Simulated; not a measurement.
HI, charge -1, doublet, at the geometry of the source list (a state made from the parent by changing its charge; the spin is typed, not shown lowest) (all electrons, no relativity) (a gas-phase anion, which may not be bound at this level); PBE0/6-311G** in the program.

This input is right and runs as meant.

Input for the program:
Input:
```yaml
crystal:
  periodic: [false, false, false]
  atoms:
    - {symbol: I, position_ang: [0.78500000, 0.00000000, 0.00000000]}
    - {symbol: H, position_ang: [-0.78500000, 0.00000000, 0.00000000]}
basis:
  gaussian:
    orbitals: 6-311G__.json
hamiltonian:
  xc: pbe0
total_charge: -1
magnetization: {spin_polarized: true, initial_magnetization: 1}
```
The basis file holds 6-311G** in the JSON format of the Basis Set Exchange.

It converges to -6919.64686 Eh.

Edit:
```diff
   atoms:
-    - {symbol: I, position_ang: [0.78500000, 0.00000000, 0.00000000]}
+    - {symbol: I, position_ang: [-0.31400000, 0.00000000, 0.00000000]}
```

**Question.** What does the program do after this edit?

**Answer.** Two atoms were placed far too close. The run ends without an error, but with the wrong result: -6913.68478 Eh against -6919.64686 Eh for the correct input (5.96 Eh).

Edit:
Input:
```diff
   atoms:
-    - {symbol: I, position_ang: [0.78500000, 0.00000000, 0.00000000]}
-    - {symbol: H, position_ang: [-0.78500000, 0.00000000, 0.00000000]}
+    - {symbol: I, position_ang: [1.48343501, 0.00000000, 0.00000000]}
+    - {symbol: H, position_ang: [-1.48343501, 0.00000000, 0.00000000]}
 basis:
```

**Question.** What does the program do after this edit?

**Answer.** Coordinates in bohr were typed under position_ang. The run ends without an error, but with the wrong result: -6919.70207 Eh against -6919.64686 Eh for the correct input (-34.64 kcal/mol).

Edit:
```diff
 magnetization: {spin_polarized: true, initial_magnetization: 1}
+accuracy: tight
```

**Question.** Predict the outcome of the edited job.

**Answer.** accuracy has a value that isn't offered. The program stops before any SCF cycle: `Error: YAML parse error: error: line 13 column 1: unknown variant 'tight', expected one of low, medium, high`.

Edit:
```diff
   xc: pbe0
-total_charge: -1
 magnetization: {spin_polarized: true, initial_magnetization: 1}
```

**Question.** What happens when this is run?

**Answer.** The total_charge line was left out, so the charge is taken as 0. The program stops before any SCF cycle: `Error: a molecule whose nuclei and cores have a total charge of 54 cannot have a net charge of 0 together with 1 unpaired electrons`.
